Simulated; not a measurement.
U4+, configuration [Rn] 5f2 (the NIST ground configuration). Calculated with a radial shooting solver on a logarithmic mesh with Libxc functionals: Dirac Kohn-Sham, PBEsol, spin-unpolarised, spherical densities, finite nucleus; open shells are shared between the two j in proportion to 2j + 1; Fermi nuclear charge, rms radius 5.8571 fm.

Radial electron density D(r) = 4 pi r^2 rho(r):

```
   r/bohr * D(r) (the largest magnitude, 176, reaches the edge; | marks zero)
 0.001136 |       *
 0.001515 |           *
 0.002036 |                *
 0.002738 |                      *
 0.003651 |                             *
 0.004909 |                                    *
   0.0066 |                                          *
 0.008803 |                                            *
  0.01184 |                                          *
  0.01591 |                                       *
  0.02122 |                                       *
  0.02853 |                                              *
  0.03836 |                                                      *
  0.05117 |                                                    *
  0.06879 |                                            *
  0.09249 |                                                *
   0.1234 |                                                     *
   0.1659 |                                       *
    0.223 |                                 *
   0.2974 |                                      *
   0.3999 |                         *
   0.5376 |             *
    0.717 |          *
    0.964 |      *
    1.296 |   *
    1.729 | *
    2.324 |*
    3.125 *
    4.168 *
    5.603 *
```

D(r) has 4 maxima, at r = 0.00880, 0.0422, 0.118, 0.290 bohr, and minima at 0.0181, 0.0745, 0.209 bohr, inside which lie 2.07, 10.94, 30.21 electrons.

Time and hardware: the run behind this took 0.19 s of wall time on one thread (processor not recorded).
